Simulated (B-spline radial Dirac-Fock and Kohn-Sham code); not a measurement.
## Binding energies of No³⁺ in different valence configurations

Calculated with an atomic code on a B-spline grid, using Dirac-Fock ΔSCF + Breit + QED. No correlation.

Reference: the tabulated ground configuration [Rn] 5f13, with 3s 7722.7 eV, 3d3/2 5069.1 eV, 4p1/2 1933.7 eV, 4d3/2 1187.3 eV, 5p3/2 335.1 eV, 5d5/2 188.4 eV, Kα1 127349.3 eV, Kβ1 143487.5 eV, Lα1 17105.2 eV, Lβ2 20775.5 eV.

Problem. One of these configurations gives the following shifts from the reference, in eV: average energy +11.97, 3s +10.05, 3d3/2 +9.97, 4p1/2 +9.97, 4d3/2 +9.91, 5p3/2 +9.26, 5d5/2 +8.63, Kα1 -0.58, Kβ1 -1.01, Lα1 -0.39, Lβ2 -0.30. Which?
A. [Rn] 5f11 6d2
B. [Rn] 5f12 6d1
C. [Rn] 5f11 7s2
D. [Rn] 5f12 7p1
E. [Rn] 5f12 7s1

Solution. E. The others give [Rn] 5f12 7p1: 3s +11.66; [Rn] 5f11 7s2: 3s +20.68; [Rn] 5f11 6d2: 3s +15.56; [Rn] 5f12 6d1: 3s +7.66.
